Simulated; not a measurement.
`CC([SiH3])BF` + `OC(F)(F)F` → `FBOC(F)(F)F` + `CC[SiH3]` at 600 K and 1 bar (ligand exchange at a B–C bond).

Gas-phase electronic energies from the program, PBE0-D4/def2-TZVP geometries. CCSD(T)/CBS adds triple-zeta CCSD(T) − MP2 to the extrapolated MP2 energy (def2 sets, frozen cores). One conformer a species, not always the lowest.

```json
{"species": "`CC([SiH3])BF`", "CCSD(T)/CBS energy (Eh)": "-494.64125", "H − E (kJ/mol)": "320.1", "S (J/(mol·K))": "460.4"}
{"species": "`OC(F)(F)F`", "CCSD(T)/CBS energy (Eh)": "-413.21409", "H − E (kJ/mol)": "116.8", "S (J/(mol·K))": "349.1"}
{"species": "`FBOC(F)(F)F`", "CCSD(T)/CBS energy (Eh)": "-537.90160", "H − E (kJ/mol)": "148.9", "S (J/(mol·K))": "422.5"}
{"species": "`CC[SiH3]`", "CCSD(T)/CBS energy (Eh)": "-369.99568", "H − E (kJ/mol)": "287.7", "S (J/(mol·K))": "377.1"}
```

H − E and S are ideal-gas, rigid-rotor, harmonic terms from PBE0-D4/def2-TZVP, for one conformer and one mirror image of each species. 1 Eh = 2625.50 kJ/mol, R = 8.31446 J/(mol·K).

Q: By hand: ΔE, ΔH, ΔS and ΔG.

A: ΔE = (-537.90160) + (-369.99568) − (-494.64125) − (-413.21409) = -0.04194 Eh = -110.1 kJ/mol. Δ(H − E) = 148.9 + 287.7 − 320.1 − 116.8 = -0.3, so ΔH = -110.4 kJ/mol. ΔS = 422.5 + 377.1 − 460.4 − 349.1 = -9.9 J/(mol·K). ΔG = -110.4 − 600 × (-9.9)/1000 = -104.5 kJ/mol.

Q: By hand: the equilibrium constant, and the temperature at which ΔG would vanish if ΔH and ΔS stayed fixed.

A: log₁₀ K = −ΔG/(RT ln 10) = 9.1. ΔG = 0 at ΔH/ΔS = 11152 K, far beyond where these terms or the molecules hold.

The number of gas molecules stays the same, so ΔS is small and ΔH decides. A doubt of 5 kJ/mol in ΔE shifts log₁₀ K by 0.4 here. Other conformers and mirror images would add mixing entropy, several J/(mol·K) or more a flexible species. These are equilibria of isolated gas molecules and say nothing of rates. Largest T1 diagnostic: 0.013 (customary marks: 0.02 for closed shells, 0.045 for open ones).

Wall times of runs on species here (6 to 13 atoms): PBE0-D4/def2-TZVP relaxation (4 runs), 15 to 30 s each; PBE0-D4/def2-TZVP vibrational analysis (4 runs), 60 s to 2.5 min each. They ran on 2 to 4 threads of Intel Xeon 6975P-C or Intel Xeon Platinum 8488C (where recorded). Some hosts were shared, so the times are rough. The program was a development build.
